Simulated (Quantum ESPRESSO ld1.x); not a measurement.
Values are calculated unless marked as measured or tabulated.
All-electron atom: Fm2+ in [Rn] 5f12. Level of theory: non-relativistic Kohn-Sham, LDA (Slater exchange, Perdew-Zunger correlation), spin-unpolarised, spherical densities, point nucleus; relativity is left out, which matters for an element this heavy (ld1.x of Quantum ESPRESSO 7.5).

Radial electron density D(r) = 4 pi r^2 rho(r):

```
   r/bohr * D(r) (the largest magnitude, 188, reaches the edge; | marks zero)
 0.002486 |         *
 0.002894 |           *
 0.003396 |               *
 0.003985 |                  *
 0.004677 |                      *
 0.005488 |                          *
  0.00644 |                              *
 0.007558 |                                 *
 0.008869 |                                    *
  0.01041 |                                     *
  0.01221 |                                     *
  0.01433 |                                    *
  0.01682 |                                   *
  0.01974 |                                   *
  0.02316 |                                    *
  0.02718 |                                        *
   0.0319 |                                             *
  0.03743 |                                                   *
  0.04393 |                                                      *
  0.05155 |                                                      *
   0.0605 |                                                  *
  0.07099 |                                               *
  0.08265 |                                                *
  0.09699 |                                                   *
   0.1138 |                                                      *
   0.1336 |                                                   *
   0.1567 |                                            *
   0.1839 |                                      *
   0.2159 |                                      *
   0.2533 |                                         *
   0.2973 |                                       *
   0.3488 |                              *
   0.4094 |                   *
   0.4804 |              *
   0.5637 |              *
   0.6615 |              *
   0.7763 |            *
    0.911 |        *
    1.069 |     *
    1.255 |    *
    1.472 |  *
    1.728 | *
    2.028 |*
     2.36 |*
     2.77 *
    3.251 *
    3.815 *
    4.476 *
    5.253 *
    6.165 *
```

D(r) has 5 maxima, at r = 0.0114, 0.0468, 0.116, 0.266, 0.631 bohr, and minima at 0.0191, 0.0757, 0.199, 0.512 bohr, inside which lie 1.90, 11.36, 31.38, 62.13 electrons.

Run time: the calculation behind this took 0.68 s of wall time on one thread (processor not recorded).
